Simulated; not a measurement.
The numbers below are computed, except where a source is named.
Species: Fr IV. Configuration: [Hg] 6p4 (the NIST ground configuration). Code: a radial shooting solver on a logarithmic mesh with Libxc functionals. Model: scalar-relativistic Kohn-Sham, PBE, spin-polarised, spherical densities, finite nucleus; open shells are filled with parallel spins first (spin-orbit coupling, left out, can overturn this in heavy ions); Fermi nuclear charge, rms radius 5.6951 fm.

Unscreened Slater integrals over Kohn-Sham orbitals (eV). They are taken over the spin-up orbitals. Empty in this configuration: 6d.

integral,value
"F0(6p,6p)",11.830
"F2(6p,6p)",6.5297
"F0(6p,6s)",12.830
"G1(6p,6s)",8.1308
"F0(6p,5d)",14.358
"F2(6p,5d)",4.8353
"G1(6p,5d)",1.6057
"G3(6p,5d)",1.4767
"F0(6p,6d)",9.5644
"F2(6p,6d)",4.6604
"G1(6p,6d)",4.9675
"G3(6p,6d)",3.1670
"F0(6s,6s)",14.291
"F0(6s,5d)",16.795
"G2(6s,5d)",3.1575
"F0(6s,6d)",9.9736
"G2(6s,6d)",2.4647
"F0(5d,5d)",23.747
"F2(5d,5d)",12.567
"F4(5d,5d)",8.5018
"F0(5d,6d)",10.626
"F2(5d,6d)",2.4601
"F4(5d,6d)",1.0786
"G0(5d,6d)",0.49325
"G2(5d,6d)",0.64237
"G4(5d,6d)",0.54371
"F0(6d,6d)",8.3879
"F2(6d,6d)",4.5708
"F4(6d,6d)",3.0997

Derived for the open shells (J is the average intra-shell exchange parameter used in DFT+U). 6p: J = F2/5 = 1.306 eV.

Time and hardware: the calculation behind this needed 0.36 s on one thread (processor not recorded).
